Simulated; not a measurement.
A set of 12 reactions (substitution), with CCSD(T)/CBS values in kJ/mol:

```
                                                                                       reaction     ΔE
                                  `CC[SiH2][AlH2]` + `COC(=O)O` → `CCOC(=O)OC` + `[AlH2][SiH3]`   56.2
                                                              `OC#CCO` + `BN` → `BNCO` + `C#CO`   13.3
                                                    `C=C(O)OC=S` + `CCN` → `CCNC=S` + `C=C(O)O`  -80.5
   `C[CH2][SbH][OH]` + `[OH][In]([OH])[O][SiH3]` → `C[O][In]([OH])[O][SiH3]` + `[CH3][SbH][OH]`   56.3
                                                                  `NCS` + `CBO` → `CBOCN` + H₂S   14.2
`C[CH2][Al]([Cl])[Cl]` + `O[Si]([SiH3])(Cl)Cl` → `CO[Si]([SiH3])(Cl)Cl` + `[CH3][Al]([Cl])[Cl]`   34.2
                                                             `C[SeH]` + `C=CS` → `C=CSC` + H₂Se   -4.0
                   `[CH3][Ga]([CH3])[NH2]` + `CB(N)[SiH3]` → `CNB(C)[SiH3]` + `[CH3][GaH][NH2]`   69.9
                 `C[SiH2][AsH2]` + `[OH][Ga]([OH])[Br]` → `C[O][Ga]([OH])[Br]` + `[SiH3][AsH2]`  102.6
  `C[O][Ge]([CH3])([F])[SH]` + `[OH][Al]([F])[SH]` → `C[O][Al]([F])[SH]` + `C[O][GeH]([F])[SH]`  113.3
                                                           `BCB(C)Cl` + HBr → `CB(Cl)CBr` + BH₃   77.4
                                                                `C=CCN` + `BO` → `BOCN` + `C=C`   18.9
```

Program: an electronic-structure code. Geometries: PBE0-D4/def2-TZVP. ΔE: electronic, gas phase. CCSD(T)/CBS is the MP2 limit (def2-TZVPP, def2-QZVPP) plus CCSD(T) − MP2 in def2-TZVPP, frozen cores. This one scheme is used for every species. Functionals use def2-TZVPP. Elements past krypton have def2 core potentials. For As, Br, Ga, Ge, In, Sb, Se outer-core shells are correlated without core-valence functions, which leaves a few kJ/mol of doubt a bond. Scalar relativity is left out up to krypton. Each species was taken in one conformer, which may not be the lowest.

Question: Give the mean, mean absolute and largest difference (level minus CCSD(T)/CBS, kJ/mol) for: PBE-D4, r2SCAN-D4, PBE0-D4, ωB97X-V, B2PLYP, PBE, PBE0, MP2/def2-TZVPP, SCS-MP2/def2-TZVPP, CCSD/def2-TZVPP, CCSD(T)/def2-TZVPP, MP2/def2-QZVPP, HF/CBS(def2), CCSD/CBS(def2). (Best estimate.)

Answer: Computed: 
```json
{"level": "PBE-D4", "mean": "-1.7", "mean absolute": "4.4", "largest": "-9.2"}
{"level": "r2SCAN-D4", "mean": "-1.8", "mean absolute": "4.1", "largest": "8.9"}
{"level": "PBE0-D4", "mean": "-1.1", "mean absolute": "3.7", "largest": "7.5"}
{"level": "ωB97X-V", "mean": "-4.5", "mean absolute": "5.1", "largest": "-11.8"}
{"level": "B2PLYP", "mean": "-3.0", "mean absolute": "3.9", "largest": "-10.0"}
{"level": "PBE", "mean": "-1.5", "mean absolute": "4.6", "largest": "-11.7"}
{"level": "PBE0", "mean": "-0.9", "mean absolute": "4.0", "largest": "-9.6"}
{"level": "MP2/def2-TZVPP", "mean": "2.2", "mean absolute": "2.9", "largest": "4.5"}
{"level": "SCS-MP2/def2-TZVPP", "mean": "-1.6", "mean absolute": "2.5", "largest": "-6.8"}
{"level": "CCSD/def2-TZVPP", "mean": "-2.0", "mean absolute": "2.8", "largest": "-5.6"}
{"level": "CCSD(T)/def2-TZVPP", "mean": "-1.7", "mean absolute": "2.6", "largest": "-4.7"}
{"level": "MP2/def2-QZVPP", "mean": "3.1", "mean absolute": "4.0", "largest": "6.5"}
{"level": "HF/CBS(def2)", "mean": "-9.5", "mean absolute": "10.2", "largest": "-24.8"}
{"level": "CCSD/CBS(def2)", "mean": "-0.3", "mean absolute": "0.7", "largest": "-2.0"}
```

The largest T1 diagnostic in the set is 0.016, for `[OH][In]([OH])[O][SiH3]` (customary mark 0.02).

CCSD(T)/CBS is a level of theory with its own doubt, and the functionals carry their triple-zeta basis error, so these figures describe this set and don't rank the functionals.

Wall times of runs on species here (2 to 15 atoms): PBE-D4/def2-TZVPP single point (48 runs), 0.2 to 15 s each on 2 to 4 threads, plus one NVIDIA H100 GPU for 2 of the runs; r2SCAN-D4/def2-TZVPP single point (48 runs), 0.45 to 21 s each on 2 to 4 threads, plus one NVIDIA H100 GPU for 2 of the runs; wB97X-V/def2-TZVPP single point (48 runs), 0.45 to 40 s each on 2 to 4 threads, plus one NVIDIA H100 GPU for 2 of the runs; MP2/def2-QZVPP single point (37 runs), 4.3 to 39 s each on 2 to 4 threads, plus one NVIDIA H100 GPU for 6 of the runs; PBE0-D4/def2-TZVP relaxation (48 runs), 0.6 s to 1.8 min each on 2 to 4 threads, plus one NVIDIA H100 GPU for 7 of the runs; PBE0-D4/def2-TZVP vibrational analysis (36 runs), 2.9 s to 9.2 min each on 2 to 4 threads, plus one NVIDIA H100 GPU for one of the runs. They ran on various AMD EPYC, Arm Neoverse and Intel Xeon processors (where recorded). Some hosts and some GPUs were shared, so the times are rough. The program was a development build.
